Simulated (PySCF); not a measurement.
## U⁵⁸⁺: ionisation energy

U⁵⁸⁺ [Ar] 3d10 4s2 4p4 (3P) → U⁵⁹⁺ [Ar] 3d10 4s2 4p3 (4S), as a difference of total energies. All numbers are calculated (PySCF 2.14, the non-relativistic Hamiltonian (point nucleus), in an uncontracted even-tempered set (17 s from 8.3 bohr⁻², ratio 2.5; 11 p from 11 bohr⁻², ratio 2.5; 8 d from 19 bohr⁻², ratio 2.5; 4 f from 54 bohr⁻², ratio 2.7; 4 g from 81 bohr⁻², ratio 2.7)). Correlated levels: outer shells: [Ne] frozen; virtual orbitals above 40 to 60 times the deepest correlated orbital energy dropped. The calculations carry no spin-orbit coupling.

| method | ionisation energy (eV) |
| --- | --- |
| UHF | 3662.2 |
| LDA | 3667.1 |
| PBE | 3666.3 |
| PBE0 | 3665.8 |
| r2SCAN | 3665.1 |
| BLYP | 3666.5 |
| revPBE | 3665.9 |
| MP2 (outer shells) | 3663.8 |
| SCS-MP2 (outer shells) | 3663.7 |

Spin-orbit coupling is strong in these open shells (close to jj coupling). The scalar numbers leave it out and a first-order estimate fails, so it can dominate the gap to the real levels.

The gap to the reference is mostly relativistic.

For comparison: 3753 ± 6 eV (theoretical estimate listed by NIST; NIST Atomic Spectra Database, ionization energies).
